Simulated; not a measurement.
Consider the atomization: `OB1C=C1[SiH3]` → B• + 2 C• + 5 H• + O• + Si•.

Calculated with an electronic-structure code (gas phase, PBE0-D4/def2-TZVP geometries, no zero-point term in ΔE). CCSD(T)/CBS is the MP2 limit (def2-TZVPP, def2-QZVPP) plus CCSD(T) − MP2 in def2-TZVPP, frozen cores. This one scheme is used for every species, atoms too. Functionals use def2-TZVPP. B3LYP here is the variant with VWN-RPA as its local correlation; programs differ in this. HSE06 is defined as in plane-wave codes. Open shells (•) are unrestricted, without spin–orbit coupling. Spin–orbit coupling would lower the free atoms: a little for B, C, O, Si. Each species was taken in one conformer, which may not be the lowest.

```tsv
level	ΔE (kJ/mol)	difference from CCSD(T)/CBS
B3LYP-D4	3981.1	14.7
HSE06-D4	4004.9	38.5
ωB97M-V	3999.7	33.3
B2PLYP	3945.5	-20.9
PBE	4052.0	85.6
PBE0	3985.6	19.2
HSE06	3989.8	23.4
BHLYP	3847.3	-119.1
CCSD(T)/def2-SVP	3782.8	-183.6
CCSD/CBS(def2)	3903.8	-62.6
CCSD(T)/CBS	3966.4	0
```

Largest T1 diagnostic among the species: 0.014.

In def2-TZVPP, CCSD(T) changes the Hartree–Fock value by +908.7 kJ/mol (the triples alone add +62.7 kJ/mol) and MP2 changes it by +1004.4 kJ/mol; breaking electron pairs costs correlation energy, which Hartree–Fock lacks. From PBE to PBE0 (25 % exact exchange), in def2-TZVPP and without D4, ΔE moves by −66.4 kJ/mol: exact exchange takes away binding that semilocal exchange gives to molecules.

For atomizations the MP2-based limit and the directly extrapolated one differ by several kJ/mol either way, and by 10 to 25 for some Ge, Se and Sn compounds, so smaller differences from it don't rank the levels.

Wall-clock times of runs on species here (10 atoms): PBE0-D4/def2-TZVPP single point, 4.6 s; B3LYP-D4/def2-TZVPP single point, 7.5 s; B97M-V/def2-TZVPP single point, 15 s; PBE0-D4/def2-TZVP relaxation, 32 s; MP2/def2-QZVPP single point, 34 s; CCSD(T)/def2-TZVPP single point, 9.5 min. They ran on 2 threads of Arm Neoverse V2. The hosts were shared, so the times are rough. The program was a development build.
